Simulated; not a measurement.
Species: Po I. Configuration: [Hg] 6p4 (the NIST ground configuration). Calculated with a radial shooting solver on a logarithmic mesh with Libxc functionals: scalar-relativistic Kohn-Sham, SCAN, spin-polarised, spherical densities, finite nucleus; open shells are filled with parallel spins first (spin-orbit coupling, left out, can overturn this in heavy ions); meta-GGA in the generalised Kohn-Sham scheme; Fermi nuclear charge, rms radius 5.5628 fm.

Normalised radial functions P(r) = r R(r), r in bohr:

```
   r/bohr * 6s up (the largest magnitude, 0.806, reaches the edge; | marks zero)
 0.001743                             | *
 0.002772                             | *
 0.004373                             |  *
 0.006956                             |  *
  0.01106                             | *
  0.01745                             *
  0.02776                          *  |
   0.0438                        *    |
  0.06965                            *|
   0.1099                             |     *
   0.1748                             | *
    0.278                    *        |
   0.4386                             | *
   0.6975                             |            *
    1.101                    *        |
     1.75  *                          |
    2.762            *                |
    4.392                         *   |
    6.985                             *
```

6s up: eigenvalue -17.971 eV, 5 radial nodes at r = 0.0180, 0.0727, 0.187, 0.419, 0.959 bohr, <r> = 2.09 bohr, 90 % of the charge inside 3.05 bohr.

Timing: the run behind this took 0.41 s on one thread (processor not recorded).
